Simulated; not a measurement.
The input:
Input:
```yaml
crystal:
  periodic: [false, false, false]
  atoms:
    - {symbol: Si, position_ang: [-1.19553190, 0.13092631, 0.11594985]}
    - {symbol: P, position_ang: [1.14738417, -0.11087790, -0.17090010]}
    - {symbol: H, position_ang: [-1.66185324, -0.91776619, -0.78486695]}
    - {symbol: H, position_ang: [-1.35575298, 1.51775643, -0.30773847]}
    - {symbol: H, position_ang: [-1.30606733, -0.13546430, 1.55078051]}
    - {symbol: H, position_ang: [1.79188379, -1.32956783, -0.01463819]}
    - {symbol: H, position_ang: [2.05847381, 0.69524216, 0.49666658]}
basis:
  gaussian:
    orbitals: 6-311G__.json
total_charge: 1
magnetization: {spin_polarized: true, initial_magnetization: 1}
correlation: {method: ccsd_t, diis_vectors: 4}
```
The basis file holds 6-311G** in the JSON format of the Basis Set Exchange.

Task: Give the number of basis functions at the level CCSD(T)/6-311G** in the program.

Result: 84

Task: Estimate the total energy that CCSD(T)/6-311G** returns for this input.

Result: -17212.6391 eV

Task: Predict the SCF-reference <S^2> from CCSD(T)/6-311G**.

Result: 0.760

Task: What MP2 correlation energy does CCSD(T)/6-311G** give?

Result: -0.2040 Eh
